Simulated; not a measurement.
Reactions of CH7BN2 (`CB(N)N`).

Gas-phase electronic energies from the program, PBE0-D4/def2-TZVP geometries. CBS: MP2 limit from def2 TZ/QZ plus the TZ coupled-cluster correction, frozen cores. This one scheme is used for every species, atoms too. Open shells (•) are unrestricted, without spin–orbit coupling. Spin–orbit coupling would lower the free atoms: a little for B, C. def2 core potentials past Kr. For Br, Sn, Zr outer-core shells are correlated without core-valence functions, so the limit isn't a true one: a few kJ/mol of doubt a bond, and 10 to 20 or more in all where bonds break to atoms. Scalar relativity is left out up to krypton. Each species was taken in one conformer, which may not be the lowest.

(1) Order these by ΔE at CCSD(T)/CBS, lowest first. (Best estimate.)
A. `CB(N)N` + H₂ → `NBN` + CH₄
B. `CB(N)N` + NH₃ → `NB(N)N` + CH₄
C. `CB(N)N` → B• + C• + 7 H• + 2 N•
D. `CB(N)N` + `OCB(F)Br` → `NB(N)O` + `CCB(F)Br`
E. `CB(N)N` + `[F][SnH2][CH2]Cl` → `NBN` + `[CH3][SnH]([F])[CH2]Cl`
F. `CB(N)N` + `BN` → `BNB(C)N` + NH₃
G. `CB(N)N` + `[CH3][Zr]([NH2])([F])[F]` → `NB(N)N` + `[CH3][Zr]([CH3])([F])[F]`
H. `CB(N)N` + `[SH][Zn][Cl]` → `C[S][Zn][Cl]` + `NBN`

Largest T1 diagnostic: 0.016, for `[CH3][Zr]([NH2])([F])[F]`.

## Answers

(1) D (-37.8 kcal/mol), B (-16.6 kcal/mol), A (-6.6 kcal/mol), E (-0.6 kcal/mol), F (+2.5 kcal/mol), G (+11.5 kcal/mol), H (+15.5 kcal/mol), C (+1009.6 kcal/mol).

Wall-clock times of runs on species here (2 to 13 atoms): PBE0-D4/def2-TZVP relaxation (17 runs), 0.15 to 69 s each on 2 to 4 threads, plus one NVIDIA H100 GPU for one of the runs; PBE0-D4/def2-TZVP vibrational analysis (14 runs), 0.15 s to 2.9 min each on 2 to 4 threads. They ran on various AMD EPYC, Arm Neoverse and Intel Xeon processors (where recorded). Some hosts and some GPUs were shared with other jobs. The program was a development build.
